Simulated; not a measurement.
Problem. Name a neutral molecule of C, F, O and H with HOMO–LUMO gap (PBE/def2-TZVPP) between 6.50 and 6.80 eV and HOMO energy (PBE/def2-TZVPP) between -7.45 and -7.15 eV (PBE0-D4/def2-TZVP geometry).

Solution. `O=C1OCC(F)O1` (6.77 eV, -7.35 eV). Other molecules can fit too; these were computed, each in one conformer that needn't be the lowest.

Wall times of runs on this molecule (10 atoms): PBE0-D4/def2-TZVPP single point, 3.1 s; PBE0-D4/def2-TZVP vibrational analysis, 3.1 min. They ran on 4 threads of Arm Neoverse V1. The hosts were shared, and the program was a development build.
